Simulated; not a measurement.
Fm, configuration [Rn] 5f12 6d1 7s1 (not the ground configuration). Method: Dirac Kohn-Sham, BLYP, spin-unpolarised, spherical densities, point nucleus; open shells fill j = l - 1/2 first; computed with a radial shooting solver on a logarithmic mesh with Libxc functionals.

Normalised radial functions P(r) = r R(r) (large component), r in bohr:

| r | 6s1/2 |
|---|---|
| 0.001371 | 0.1063 |
| 0.001934 | 0.1241 |
| 0.002706 | 0.1394 |
| 0.003787 | 0.1481 |
| 0.005299 | 0.1436 |
| 0.007415 | 0.1169 |
| 0.01038 | 0.0594 |
| 0.01464 | -0.0336 |
| 0.02048 | -0.1405 |
| 0.02866 | -0.2137 |
| 0.04011 | -0.1770 |
| 0.05612 | 0.0130 |
| 0.07853 | 0.2524 |
| 0.1108 | 0.2570 |
| 0.155 | -0.1166 |
| 0.2169 | -0.4201 |
| 0.3035 | -0.0498 |
| 0.4248 | 0.5593 |
| 0.5944 | 0.2944 |
| 0.8318 | -0.6631 |
| 1.173 | -1.0797 |
| 1.642 | -0.7101 |
| 2.297 | -0.2480 |
| 3.215 | -0.0445 |
| 4.499 | -0.0035 |
| 6.295 | -0.0001 |
| 8.88 | 0.0000 |
| 12.43 | 0.0000 |
| 17.39 | 0.0000 |

6s1/2: eigenvalue -59.233 eV, 5 radial nodes at r = 0.0131, 0.0551, 0.142, 0.311, 0.663 bohr, <r> = 1.25 bohr, 90 % of the charge inside 1.79 bohr.

The calculation behind this took 0.33 s of wall time on one thread (processor not recorded).
